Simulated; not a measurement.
Polarisabilities and homonuclear dispersion coefficients (atomic units). Code: a radial shooting solver on a logarithmic mesh with Libxc functionals. Model: scalar-relativistic Kohn-Sham, LDA (Slater exchange, Perdew-Wang correlation), spin-polarised, spherical densities, finite nucleus; open shells are filled with parallel spins first (spin-orbit coupling, left out, can overturn this in heavy ions); Fermi nuclear charge, rms radius of each element as measured or else 0.836 A^(1/3) + 0.57 fm. Response by self-consistent Sternheimer equations with the Hartree and adiabatic LDA kernel, the relativistic mass of each level held fixed and spin-orbit coupling left out. For heavy and open-shell atoms this level of theory can miss by tens of per cent. "Uncoupled" leaves out the induced potential. Quadrupole and octupole values are given only where no p, d or f shell is open.

\begin{tabular}{lrrrrr}
species & configuration & alpha1 (bohr^3) & alpha1, uncoupled & C6 & recommended alpha1 \\ \hline
Es3+ & [Rn] 5f10 & 7.256 & 15.94 & 51.43 & - \\
Es & [Rn] 5f11 7s2 & 113.6 & 205.5 & 1597 & 118 +/- 20 \\
Tc & [Kr] 4d5 5s2 & 75.74 & 147.4 & 850.5 & 79 +/- 10 \\
Hs & [Rn] 5f14 6d6 7s2 & 45.79 & 97.05 & 574.5 & 36 +/- 4 \\
Hf & [Xe] 4f14 5d2 6s2 & 94.82 & 197.8 & 1203 & 103 +/- 6 \\
Dy & [Xe] 4f10 6s2 & 146.1 & 300.0 & 2125 & 163 +/- 15 \\
\end{tabular}

Recommended values: Schwerdtfeger and Nagle, table of static dipole polarisabilities (2023 update), measured or computed.

Timing: 6 timed runs behind this needed 1.4 to 2.9 s of wall time each (median 2.3 s), on one thread (processor not recorded).
